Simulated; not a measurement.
`C=N[SiH2]Cl` + PH₃ → `P[SiH2]Cl` + `C=N`  (ligand exchange at the Si–N bond)

Program: an electronic-structure code. Geometries: PBE0-D4/def2-TZVP. ΔE: electronic, gas phase. CBS: MP2 limit from def2 TZ/QZ plus the TZ coupled-cluster correction, frozen cores. This one scheme is used for every species. Functionals use def2-TZVPP. One conformer a species, not always the lowest.

(1) Is it downhill or uphill in electronic energy at CCSD(T)/CBS, and by how much? (An estimate is asked.)

(2) What do these levels give: PBE-D4, BHLYP-D4, PBE, CAM-B3LYP, MP2/def2-QZVPP, MP2/CBS(def2)? (Estimate.)

Largest T1 diagnostic among the species: 0.013.

## Answers

(1) Computed: Uphill: ΔE = +0.31 eV.

(2) The program gave: PBE-D4 0.23, BHLYP-D4 0.40, PBE 0.23, CAM-B3LYP 0.41, MP2/def2-QZVPP 0.36, MP2/CBS(def2) 0.35 eV.

From BLYP to BHLYP (50 % exact exchange), in def2-TZVPP and without D4, ΔE moves by +0.06 eV. At CCSD(T), def2-SVP lies +0.04 eV from the extrapolated value and def2-TZVPP +0.02 eV.

Wall-clock times of runs on species here (4 to 8 atoms): CCSD(T)/def2-SVP single point (4 runs), 0.2 to 2.5 s each; PBE0-D4/def2-TZVP vibrational analysis (4 runs), 8.5 s to 2 min each. They ran on 2 threads of Arm Neoverse V1 (where recorded). Some hosts were shared, so the times are rough. The program was a development build.
